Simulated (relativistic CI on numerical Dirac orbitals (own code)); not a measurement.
**Ra63+: q coefficients and field-shift factors**

Method of calculation: Dirac-Coulomb-Breit CI, separate exchange-only KLI orbitals for each configuration, derivatives by finite differences, unscaled Slater integrals, QED left out (own radial code, finite nucleus).

Configurations in the expansion (outside the closed core [Ne]): 3s²3p⁶3d⁷, 3s²3p⁵3d⁸, 3s²3p⁴3d⁹, 3s3p⁶3d⁸, 3p⁶3d⁹, 3s3p⁵3d⁹, 3s²3p⁶3d⁶4s, 3s²3p⁶3d⁶4p. Levels of other configurations are missing.

With x = (α/α₀)² − 1 an excitation energy changes as ω = ω₀ + qx; K = 2q/ω₀ is the relative enhancement. Terms are leading LS components, so labels can repeat. The field-shift factor is F = δν/δ⟨r²⟩ for the transition from the lowest level.

Lowest level 3s²3p⁶3d⁷ ⁴F9/2.

```tsv
Level	ω₀ (cm⁻¹)	q (cm⁻¹)	K	F (GHz/fm²)
3s²3p⁶3d⁷ ²P3/2	133873	18290	0.273	-0.351
3s²3p⁶3d⁷ ²D5/2	214021	31270	0.292	2.81
3s²3p⁶3d⁷ ⁴F7/2	1237762	1.311e+06	2.12	72
3s²3p⁶3d⁷ ⁴F9/2	1298909	1.292e+06	1.99	72.2
3s²3p⁶3d⁷ ⁴P3/2	1342608	1.323e+06	1.97	73.1
3s²3p⁶3d⁷ ⁴P5/2	1367647	1.325e+06	1.94	73.4
3s²3p⁶3d⁷ ²P1/2	1374796	1.317e+06	1.92	71.2
3s²3p⁶3d⁷ ²H11/2	1382463	1.283e+06	1.86	73.4
3s²3p⁶3d⁷ ²F7/2	1464711	1.311e+06	1.79	73.7
3s²3p⁶3d⁷ ²F5/2	1503844	1.306e+06	1.74	73.8
3s²3p⁶3d⁷ ²D3/2	1698011	1.328e+06	1.56	77.1
3s²3p⁶3d⁷ ⁴F5/2	2543611	2.615e+06	2.06	144
3s²3p⁶3d⁷ ⁴P3/2	2590622	2.626e+06	2.03	143
```

At this charge energies of transitions that change n are usually good to better than 1 %, and those within a shell (Δn = 0) to a few per cent.
